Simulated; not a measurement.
Results of a calculation; reference values are marked as such.
At LXV, 21 electrons, occupied as [Ar] 3d3 (the NIST ground configuration). Code: a radial shooting solver on a logarithmic mesh with Libxc functionals. Model: scalar-relativistic Kohn-Sham, PBEsol, spin-polarised, spherical densities, finite nucleus; open shells are filled with parallel spins first (spin-orbit coupling, left out, can overturn this in heavy ions); Fermi nuclear charge, rms radius 5.5391 fm.

Normalised radial functions P(r) = r R(r), r in bohr:

```
   r/bohr * 3d down (the largest magnitude, 2.75, reaches the edge; | marks zero)
 0.001731 *
 0.002148 *
 0.002666 *
 0.003309 *
 0.004107 *
 0.005097 *
 0.006326 *
 0.007851 *
 0.009744 |*
    0.012 |*
  0.01489 | *
  0.01848 |  *
  0.02293 |    *
  0.02846 |        *
  0.03533 |            *
  0.04384 |                   *
  0.05441 |                            *
  0.06753 |                                     *
  0.08315 |                                              *
   0.1032 |                                                     *
   0.1281 |                                                      *
    0.159 |                                                *
   0.1973 |                                    *
   0.2448 |                     *
   0.3039 |          *
   0.3771 |   *
   0.4681 |*
```

3d down (empty): eigenvalue -7061.6 eV, 0 radial nodes, <r> = 0.141 bohr, 90 % of the charge inside 0.216 bohr.

Run time: the run behind this took 0.17 s on one thread (processor not recorded).
